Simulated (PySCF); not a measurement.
PySCF input for C6H8N2, SMILES Nc1ccc(N)cc1, HF/def2-TZVP. The structure is a stationary point at PBE0-D3(BJ)/def2-SVP. One conformer was computed; it need not be the lowest.

```python
import numpy as np
from pyscf import gto, scf, dft, lo
from pyscf.data import radii

mol = gto.M(
    atom='''
    N    -2.81659494   -0.08362898   -0.00000000
    C    -1.42516724   -0.01221316   -0.00000000
    C    -0.69531146   -0.00634668    1.19702963
    C     0.69531144    0.00634668    1.19702963
    C     1.42516724    0.01221316    0.00000000
    N     2.81659494    0.08362898    0.00000000
    C     0.69531146    0.00634668   -1.19702963
    C    -0.69531144   -0.00634668   -1.19702963
    H    -3.25647661    0.28377872   -0.83497716
    H    -3.25647662    0.28377872    0.83497716
    H    -1.22906590   -0.01708818    2.15175378
    H     1.22906589    0.01708818    2.15175378
    H     3.25647661   -0.28377872    0.83497716
    H     3.25647662   -0.28377872   -0.83497716
    H     1.22906590    0.01708818   -2.15175378
    H    -1.22906589   -0.01708818   -2.15175378
    ''',
    basis='def2-TZVP',
    charge=0,
    spin=0,
    symmetry=True,
    max_memory=1600,
    verbose=4,
)
mf = scf.RHF(mol).density_fit(auxbasis='def2-universal-jkfit')
mf.conv_tol = 1e-10
mf.max_cycle = 100
mf.kernel()
mf.analyze()

# [left out here: the lines that compute and print the populations, bond orders and multipoles]
```

Output:

```
PySCF version 2.14.0

[INPUT] verbose = 4
[INPUT] num. atoms = 16
[INPUT] num. electrons = 58
[INPUT] charge = 0
[INPUT] spin (= nelec alpha-beta = 2S) = 0
[INPUT] symmetry True subgroup None
[INPUT] Mole.unit = angstrom
[INPUT] Symbol           X                Y                Z      unit          X                Y                Z       unit  Magmom
[INPUT]  1 N     -2.816594940000  -0.083628980000   0.000000000000 AA   -5.322593040436  -0.158035868277   0.000000000000 Bohr   0.0
[INPUT]  2 C     -1.425167240000  -0.012213160000   0.000000000000 AA   -2.693175765302  -0.023079527515   0.000000000000 Bohr   0.0
[INPUT]  3 C     -0.695311460000  -0.006346680000   1.197029630000 AA   -1.313948230671  -0.011993487000   2.262058163689 Bohr   0.0
[INPUT]  4 C      0.695311440000   0.006346680000   1.197029630000 AA    1.313948192877   0.011993487000   2.262058163689 Bohr   0.0
[INPUT]  5 C      1.425167240000   0.012213160000   0.000000000000 AA    2.693175765302   0.023079527515   0.000000000000 Bohr   0.0
[INPUT]  6 N      2.816594940000   0.083628980000   0.000000000000 AA    5.322593040436   0.158035868277   0.000000000000 Bohr   0.0
[INPUT]  7 C      0.695311460000   0.006346680000  -1.197029630000 AA    1.313948230671   0.011993487000  -2.262058163689 Bohr   0.0
[INPUT]  8 C     -0.695311440000  -0.006346680000  -1.197029630000 AA   -1.313948192877  -0.011993487000  -2.262058163689 Bohr   0.0
[INPUT]  9 H     -3.256476610000   0.283778720000  -0.834977160000 AA   -6.153848923952   0.536264060780  -1.577878152667 Bohr   0.0
[INPUT] 10 H     -3.256476620000   0.283778720000   0.834977160000 AA   -6.153848942849   0.536264060780   1.577878152667 Bohr   0.0
[INPUT] 11 H     -1.229065900000  -0.017088180000   2.151753780000 AA   -2.322597940042  -0.032291980167   4.066225331698 Bohr   0.0
[INPUT] 12 H      1.229065890000   0.017088180000   2.151753780000 AA    2.322597921145   0.032291980167   4.066225331698 Bohr   0.0
[INPUT] 13 H      3.256476610000  -0.283778720000   0.834977160000 AA    6.153848923952  -0.536264060780   1.577878152667 Bohr   0.0
[INPUT] 14 H      3.256476620000  -0.283778720000  -0.834977160000 AA    6.153848942849  -0.536264060780  -1.577878152667 Bohr   0.0
[INPUT] 15 H      1.229065900000   0.017088180000  -2.151753780000 AA    2.322597940042   0.032291980167  -4.066225331698 Bohr   0.0
[INPUT] 16 H     -1.229065890000  -0.017088180000  -2.151753780000 AA   -2.322597921145  -0.032291980167  -4.066225331698 Bohr   0.0

nuclear repulsion = 344.630181505248
point group symmetry = C2h
symmetry origin: [-5.35969736e-17  0.00000000e+00  0.00000000e+00]
symmetry axis x: [ 1.00000000e+00  5.38718385e-11 -2.48220102e-09]
symmetry axis y: [-5.38718385e-11  1.00000000e+00  2.59790542e-16]
symmetry axis z: [ 2.48220102e-09 -6.28585311e-16  1.00000000e+00]
num. orbitals of irrep Ag = 85
num. orbitals of irrep Bg = 63
num. orbitals of irrep Au = 63
num. orbitals of irrep Bu = 85
number of shells = 120
number of NR pGTOs = 432
number of NR cGTOs = 296
basis = def2-TZVP
ecp = {}


[settings echo left out]
init E= -343.093957605026
HOMO (Ag) = -0.149391344483305  LUMO (Au) = 0.0364103961760271  gap/eV = 5.05592
cycle= 1 E= -340.795153196468  delta_E=  2.3  |g|= 0.505  |ddm|= 3.51
HOMO (Ag) = -0.269177344564383  LUMO (Au) = 0.115054620995796  gap/eV = 10.45548
cycle= 2 E= -340.878509459047  delta_E= -0.0834  |g|= 0.137  |ddm|= 0.974
HOMO (Ag) = -0.254040517684835  LUMO (Au) = 0.126572143565248  gap/eV = 10.35700
cycle= 3 E= -340.884715235388  delta_E= -0.00621  |g|= 0.0539  |ddm|= 0.279
HOMO (Ag) = -0.26073428303517  LUMO (Au) = 0.124376945596406  gap/eV = 10.47941
cycle= 4 E= -340.885524268719  delta_E= -0.000809  |g|= 0.0115  |ddm|= 0.093
HOMO (Ag) = -0.259932612373106  LUMO (Au) = 0.12458738827598  gap/eV = 10.46332
cycle= 5 E= -340.885570600654  delta_E= -4.63e-05  |g|= 0.00251  |ddm|= 0.0333
HOMO (Ag) = -0.260253111996271  LUMO (Au) = 0.124550793769551  gap/eV = 10.47105
cycle= 6 E= -340.885575607005  delta_E= -5.01e-06  |g|= 0.000879  |ddm|= 0.0183
HOMO (Ag) = -0.260241507047532  LUMO (Au) = 0.124575497354986  gap/eV = 10.47140
cycle= 7 E= -340.885576223208  delta_E= -6.16e-07  |g|= 0.000302  |ddm|= 0.00562
HOMO (Ag) = -0.260297031857561  LUMO (Au) = 0.124561997158846  gap/eV = 10.47255
cycle= 8 E= -340.885576276622  delta_E= -5.34e-08  |g|= 8.83e-05  |ddm|= 0.0013
HOMO (Ag) = -0.260300333731038  LUMO (Au) = 0.124558841776508  gap/eV = 10.47255
cycle= 9 E= -340.885576280393  delta_E= -3.77e-09  |g|= 2.35e-05  |ddm|= 0.000311
HOMO (Ag) = -0.260297011111298  LUMO (Au) = 0.124563312850789  gap/eV = 10.47258
cycle= 10 E= -340.885576280712  delta_E= -3.19e-10  |g|= 8.94e-06  |ddm|= 0.000101
HOMO (Ag) = -0.260298274955666  LUMO (Au) = 0.124561986102364  gap/eV = 10.47258
cycle= 11 E= -340.885576280766  delta_E= -5.37e-11  |g|= 2.39e-06  |ddm|= 3.87e-05
HOMO (Ag) = -0.260297997476101  LUMO (Au) = 0.12456225235896  gap/eV = 10.47258
[...]
pop of  5 N 3s            0.00413
pop of  5 N 4s            0.00121
pop of  5 N 5s            0.00003
pop of  5 N 2px           1.17897
pop of  5 N 2py           1.75726
pop of  5 N 2pz           1.21807
pop of  5 N 3px           0.00417
pop of  5 N 3py           0.02197
pop of  5 N 3pz           0.00262
pop of  5 N 4px           0.00070
pop of  5 N 4py           0.00038
pop of  5 N 4pz           0.00131
pop of  5 N 3dxy          0.00147
pop of  5 N 3dyz          0.00293
pop of  5 N 3dz^2         0.00205
pop of  5 N 3dxz          0.00064
pop of  5 N 3dx2-y2       0.00298
pop of  5 N 4dxy          0.00005
pop of  5 N 4dyz          0.00004
pop of  5 N 4dz^2         0.00006
pop of  5 N 4dxz          0.00047
pop of  5 N 4dx2-y2       0.00013
pop of  5 N 4f-3          0.00027
pop of  5 N 4f-2          0.00009
pop of  5 N 4f-1          0.00041
pop of  5 N 4f+0          0.00004
pop of  5 N 4f+1          0.00073
pop of  5 N 4f+2          0.00011
pop of  5 N 4f+3          0.00035
pop of  6 C 1s            1.99999
pop of  6 C 2s            0.96890
pop of  6 C 3s            0.00367
pop of  6 C 4s            0.00048
pop of  6 C 5s            0.00015
pop of  6 C 2px           1.04053
pop of  6 C 2py           1.04789
pop of  6 C 2pz           1.05153
pop of  6 C 3px           0.00464
pop of  6 C 3py           0.00662
pop of  6 C 3pz           0.00434
pop of  6 C 4px           0.00052
pop of  6 C 4py           0.00017
pop of  6 C 4pz           0.00072
pop of  6 C 3dxy          0.00112
pop of  6 C 3dyz          0.00092
pop of  6 C 3dz^2         0.00241
pop of  6 C 3dxz          0.00206
pop of  6 C 3dx2-y2       0.00273
pop of  6 C 4dxy          0.00007
pop of  6 C 4dyz          0.00012
pop of  6 C 4dz^2         0.00043
pop of  6 C 4dxz          0.00081
pop of  6 C 4dx2-y2       0.00018
pop of  6 C 4f-3          0.00021
pop of  6 C 4f-2          0.00003
pop of  6 C 4f-1          0.00017
pop of  6 C 4f+0          0.00019
pop of  6 C 4f+1          0.00107
pop of  6 C 4f+2          0.00042
pop of  6 C 4f+3          0.00047
pop of  7 C 1s            1.99999
pop of  7 C 2s            0.96890
pop of  7 C 3s            0.00367
pop of  7 C 4s            0.00048
pop of  7 C 5s            0.00015
pop of  7 C 2px           1.04053
pop of  7 C 2py           1.04789
pop of  7 C 2pz           1.05153
pop of  7 C 3px           0.00464
pop of  7 C 3py           0.00662
pop of  7 C 3pz           0.00434
pop of  7 C 4px           0.00052
pop of  7 C 4py           0.00017
pop of  7 C 4pz           0.00072
pop of  7 C 3dxy          0.00112
pop of  7 C 3dyz          0.00092
pop of  7 C 3dz^2         0.00241
pop of  7 C 3dxz          0.00206
pop of  7 C 3dx2-y2       0.00273
pop of  7 C 4dxy          0.00007
pop of  7 C 4dyz          0.00012
pop of  7 C 4dz^2         0.00043
pop of  7 C 4dxz          0.00081
pop of  7 C 4dx2-y2       0.00018
pop of  7 C 4f-3          0.00021
pop of  7 C 4f-2          0.00003
pop of  7 C 4f-1          0.00017
pop of  7 C 4f+0          0.00019
pop of  7 C 4f+1          0.00107
pop of  7 C 4f+2          0.00042
pop of  7 C 4f+3          0.00047
pop of  8 H 1s            0.76172
pop of  8 H 2s            0.00623
pop of  8 H 3s            0.00350
pop of  8 H 2px           0.00048
pop of  8 H 2py           0.00163
pop of  8 H 2pz           0.00081
pop of  9 H 1s            0.76172
pop of  9 H 2s            0.00623
pop of  9 H 3s            0.00350
pop of  9 H 2px           0.00048
pop of  9 H 2py           0.00163
pop of  9 H 2pz           0.00081
pop of  10 H 1s           0.89331
pop of  10 H 2s           0.00529
pop of  10 H 3s           0.00192
pop of  10 H 2px          0.00034
pop of  10 H 2py          0.00017
pop of  10 H 2pz          0.00105
pop of  11 H 1s           0.89331
pop of  11 H 2s           0.00529
pop of  11 H 3s           0.00192
pop of  11 H 2px          0.00034
pop of  11 H 2py          0.00017
pop of  11 H 2pz          0.00105
pop of  12 H 1s           0.76172
pop of  12 H 2s           0.00623
pop of  12 H 3s           0.00350
pop of  12 H 2px          0.00048
pop of  12 H 2py          0.00163
pop of  12 H 2pz          0.00081
pop of  13 H 1s           0.76172
pop of  13 H 2s           0.00623
pop of  13 H 3s           0.00350
pop of  13 H 2px          0.00048
pop of  13 H 2py          0.00163
pop of  13 H 2pz          0.00081
pop of  14 H 1s           0.89331
pop of  14 H 2s           0.00529
pop of  14 H 3s           0.00192
pop of  14 H 2px          0.00034
pop of  14 H 2py          0.00017
pop of  14 H 2pz          0.00105
pop of  15 H 1s           0.89331
pop of  15 H 2s           0.00529
pop of  15 H 3s           0.00192
pop of  15 H 2px          0.00034
pop of  15 H 2py          0.00017
pop of  15 H 2pz          0.00105
 [note: PySCF takes these on meta-Lowdin orbitals]
 ** Mulliken atomic charges  **
charge of    0N =     -0.48882
charge of    1C =      0.12879
charge of    2C =     -0.14353
charge of    3C =     -0.14353
charge of    4C =      0.12879
charge of    5N =     -0.48882
charge of    6C =     -0.14353
charge of    7C =     -0.14353
charge of    8H =      0.22563
charge of    9H =      0.22563
charge of   10H =      0.09792
charge of   11H =      0.09792
charge of   12H =      0.22563
charge of   13H =      0.22563
charge of   14H =      0.09792
charge of   15H =      0.09792
Dipole moment(X, Y, Z, Debye): -0.00000,  0.00000, -0.00000
Mulliken charges [-0.5238  0.294  -0.2331 -0.2331  0.294  -0.5238 -0.2331 -0.2331  0.2392
  0.2392  0.1088  0.1088  0.2392  0.2392  0.1088  0.1088] spin [0. 0. 0. 0. 0. 0. 0. 0. 0. 0. 0. 0. 0. 0. 0. 0.]
lowdin charges [-0.0876 -0.245  -0.1317 -0.1317 -0.245  -0.0876 -0.1317 -0.1317  0.1597
  0.1597  0.1383  0.1383  0.1597  0.1597  0.1383  0.1383] spin [0. 0. 0. 0. 0. 0. 0. 0. 0. 0. 0. 0. 0. 0. 0. 0.]
meta_lowdin charges [-0.4888  0.1288 -0.1435 -0.1435  0.1288 -0.4888 -0.1435 -0.1435  0.2256
  0.2256  0.0979  0.0979  0.2256  0.2256  0.0979  0.0979] spin [0. 0. 0. 0. 0. 0. 0. 0. 0. 0. 0. 0. 0. 0. 0. 0.]
IAO charges [-0.5651  0.1345 -0.1721 -0.1721  0.1345 -0.5651 -0.1721 -0.1721  0.2597
  0.2597  0.1277  0.1277  0.2597  0.2597  0.1277  0.1277] spin [0. 0. 0. 0. 0. 0. 0. 0. 0. 0. 0. 0. 0. 0. 0. 0.]
bond order N1-C2: Mayer 1.015, Wiberg (Lowdin) 1.490
bond order N1-C3: Mayer -0.003, Wiberg (Lowdin) 0.151
bond order C2-C3: Mayer 1.437, Wiberg (Lowdin) 1.475
bond order C2-C4: Mayer -0.020, Wiberg (Lowdin) 0.231
bond order C3-C4: Mayer 1.512, Wiberg (Lowdin) 1.599
bond order C3-C5: Mayer -0.020, Wiberg (Lowdin) 0.231
bond order C4-C5: Mayer 1.437, Wiberg (Lowdin) 1.475
bond order C4-N6: Mayer -0.003, Wiberg (Lowdin) 0.151
bond order C5-N6: Mayer 1.015, Wiberg (Lowdin) 1.490
bond order C2-C7: Mayer -0.020, Wiberg (Lowdin) 0.231
bond order C3-C7: Mayer 0.071, Wiberg (Lowdin) 0.107
bond order C4-C7: Mayer 0.041, Wiberg (Lowdin) 0.234
bond order C5-C7: Mayer 1.437, Wiberg (Lowdin) 1.475
bond order N6-C7: Mayer -0.003, Wiberg (Lowdin) 0.151
bond order N1-C8: Mayer -0.003, Wiberg (Lowdin) 0.151
bond order C2-C8: Mayer 1.437, Wiberg (Lowdin) 1.475
bond order C3-C8: Mayer 0.041, Wiberg (Lowdin) 0.234
bond order C4-C8: Mayer 0.071, Wiberg (Lowdin) 0.107
bond order C5-C8: Mayer -0.020, Wiberg (Lowdin) 0.231
bond order C7-C8: Mayer 1.512, Wiberg (Lowdin) 1.599
bond order N1-H9: Mayer 0.926, Wiberg (Lowdin) 0.939
bond order N1-H10: Mayer 0.926, Wiberg (Lowdin) 0.939
bond order C3-H11: Mayer 0.975, Wiberg (Lowdin) 0.831
bond order C4-H12: Mayer 0.975, Wiberg (Lowdin) 0.831
bond order N6-H13: Mayer 0.926, Wiberg (Lowdin) 0.939
bond order N6-H14: Mayer 0.926, Wiberg (Lowdin) 0.939
bond order C7-H15: Mayer 0.975, Wiberg (Lowdin) 0.831
bond order C8-H16: Mayer 0.975, Wiberg (Lowdin) 0.831
dipole / D [ 0. -0. -0.] traceless quadrupole (Buckingham) / D A [[  9.8155 -12.0239   0.    ]
 [-12.0239 -14.8407  -0.    ]
 [  0.      -0.       5.0251]]
ESP charges [-0.8967  0.4762 -0.3562 -0.3562  0.4762 -0.8967 -0.3562 -0.3562  0.359
  0.359   0.2074  0.2074  0.359   0.359   0.2074  0.2074]
```

The calculation finished and met its thresholds.

Cost: about 14 core-seconds (a rough figure).
